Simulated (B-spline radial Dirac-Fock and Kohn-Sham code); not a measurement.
## Binding energies of No³⁶⁺

System: No³⁶⁺ in the configuration 1s2 2s2 2p6 3s2 3p6 3d10 4s2 4p6 4d10 4f14 5s2 5p4; nuclear rms radius 5.8989 fm (A = 259).

The run's input, task.json:

```json
{"items": [{
  "Z": 102,
  "q": 36,
  "cfg": [[1, 0, 2], [2, 0, 2], [2, 1, 6], [3, 0, 2], [3, 1, 6], [3, 2, 10], [4, 0, 2], [4, 1, 6], [4, 2, 10], [4, 3, 14], [5, 0, 2], [5, 1, 4]],
  "A": 259,
  "rrms": 5.8989,
  "do": ["binding"]
}]}
```

Command: `python xray_run.py task.json out`

Model: ΔSCF Dirac-Fock with Breit, self-energy and vacuum polarisation, finite nucleus, configuration average. Program: a radial atomic solver. Electron correlation is not included. Energies are counted from the vacuum level. Subshells whose hole state is unreliable or did not converge are left out.

All terms are in eV, carry their sign (relaxation lowers the binding energy) and add up to the binding energy; ⟨r⟩ is the mean radius of the orbital in the initial state.

```csv
subshell,−ε (Koopmans),relaxation,Gaunt,retardation,self-energy,vacuum polarisation,binding energy,⟨r⟩ (bohr)
K (1s),151591.1,-96.89,-768.98,75.04,-527.38,155.26,150428.2,0.012
L1 (2s),30660.5,-50.86,-99.89,8.19,-93.16,27.01,30451.8,0.048
L2 (2p1/2),29697.1,-57.48,-165.90,14.10,-13.68,4.68,29478.8,0.038
L3 (2p3/2),23202.5,-49.09,-98.61,24.92,-8.71,-0.75,23070.3,0.050
M1 (3s),8938.5,-23.11,-21.44,1.92,-21.95,6.46,8880.4,0.125
M2 (3p1/2),8496.7,-24.89,-34.68,2.39,-3.84,1.25,8436.9,0.117
M3 (3p3/2),6942.0,-20.66,-20.25,5.36,-2.45,-0.24,6903.8,0.137
M4 (3d3/2),6265.5,-24.41,-15.67,1.66,1.23,-0.27,6228.1,0.118
M5 (3d5/2),5973.2,-23.07,-11.30,1.81,0.52,-0.25,5940.9,0.124
N1 (4s),3268.8,-5.91,-5.89,0.58,-6.17,1.83,3253.2,0.268
N2 (4p1/2),3060.6,-6.16,-9.28,0.66,-0.98,0.34,3045.2,0.265
N4 (4d3/2),2297.0,-5.04,-3.45,0.36,0.38,-0.09,2289.1,0.293
N5 (4d5/2),2218.6,-4.58,-2.33,0.41,0.19,-0.08,2212.2,0.304
N6 (4f5/2),1796.1,-5.63,-0.91,0.02,0.37,-0.07,1789.8,0.283
N7 (4f7/2),1773.9,-5.36,-0.37,0.03,0.29,-0.07,1768.4,0.288
O1 (5s),1535.7,-0.71,-1.99,0.20,-2.00,0.59,1531.8,0.512
"O2,3 (5p)",1347.4,-0.58,-2.13,0.41,-0.23,0.01,1344.9,0.574
```

For the deepest level, K (1s), the Breit terms make up -0.461 % of the binding energy, QED -0.247 % and orbital relaxation -0.064 %.

Spin-orbit splittings: 2p 6408.5 eV, 3p 1533.1 eV, 3d 287.2 eV, 4d 76.91 eV, 4f 21.42 eV.

Going to the tabulated ground configuration of the next ion removes an electron from O2,3 (5p), computed at 1344.9 eV. NIST lists 1300 ± 70 eV as the ionisation energy of this species (theoretical), -44.86 eV from the computed value, within the stated uncertainty.
